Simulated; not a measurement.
Values are calculated unless marked as measured or tabulated.
Code: a radial shooting solver on a logarithmic mesh with Libxc functionals. Model: non-relativistic Kohn-Sham, LDA (Slater exchange, Perdew-Wang correlation), spin-polarised, spherical densities, point nucleus; open shells are filled with parallel spins first (spin-orbit coupling, left out, can overturn this in heavy ions). Response by self-consistent Sternheimer equations with the Hartree and adiabatic LDA kernel. For heavy and open-shell atoms this level of theory can miss by tens of per cent. Rank Ca+, Ba, S3+, Th, Si, Cr, Tl+, He+ (NIST ground configurations) by static dipole polarisability, largest first.

Answer. Ba 270.4, Th 209.2, Ca+ 69.11, Cr 68.31, Si 41.85, Tl+ 29.37, S3+ 5.276, He+ 0.3266 bohr^3.

Timing: 8 timed runs behind this took 0.06 to 3 s of wall time each (median 0.98 s), on one thread (processor not recorded).
